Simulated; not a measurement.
[closo-2-CB6 (H on C)]- (CH7B6⁻), relaxed as a singlet with RKS PBE-D4/def2-SVPD, starting from the GFN2-xTB geometry. Force threshold 0.02 eV/Å.

Start:

```xyz
14

B     0.900    0.859    0.626
B    -0.137   -0.586    0.976
B    -0.095   -1.218   -0.702
B    -1.330   -0.231   -0.338
B     0.173    0.529   -1.002
B     1.300   -0.536   -0.099
C    -0.651    0.949    0.433
H     1.484    1.731    1.209
H    -1.229    1.792    0.818
H    -0.388   -1.030    2.062
H    -0.149   -2.258   -1.297
H    -2.516   -0.228   -0.523
H     0.243    1.241   -1.965
H     2.396   -1.015   -0.198
```

```
step  energy (eV)  largest force component (eV/Å)  SCF passes
   1   -5200.7096                           0.525          18
   2   -5200.7589                           0.269          19
   3   -5200.7722                           0.065          18
   4   -5200.7737                           0.010          19
```

Force components are those of the run's own axes.

End:

Cartesian coordinates in Å:
```
B 0.8840 0.8820 0.6359
B -0.1384 -0.5900 0.9873
B -0.0921 -1.2291 -0.7076
B -1.3462 -0.2088 -0.3286
B 0.1747 0.5372 -1.0114
B 1.3092 -0.5438 -0.1016
C -0.6621 0.9644 0.4402
H 1.5246 1.7332 1.2164
H -1.2439 1.8119 0.8270
H -0.3748 -1.0714 2.0783
H -0.1958 -2.2748 -1.3136
H -2.5398 -0.2545 -0.5414
H 0.2648 1.2316 -2.0051
H 2.4356 -0.9879 -0.1756
```

By distances, no bond broke or formed. The bond that changes most is B1–B6, from 1.62 to 1.66 Å (atoms count from 1).

No frequencies were taken in this run, so the end may be a saddle point.

It took 6 s on 4 threads of Intel Xeon on a shared host.
